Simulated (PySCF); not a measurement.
Computed with B3LYP-D3(BJ)/def2-TZVP (PySCF). Gas-phase values, no solvent. 

Reference species (SMILES): `[O+][SiH3]` (charge +1, multiplicity 3).

```json
{
 "highest_occupied_spin_orbital": "-17.40 eV"
}
```

Changed species: `[AlH2][S+]` (S, X = AlH2, multiplicity 3; the reference has O, X = silyl, multiplicity 3).

Q: Predict the effect on the highest occupied spin orbital.

A: the highest occupied spin orbital rises by 2.83 eV, to -14.57 eV.
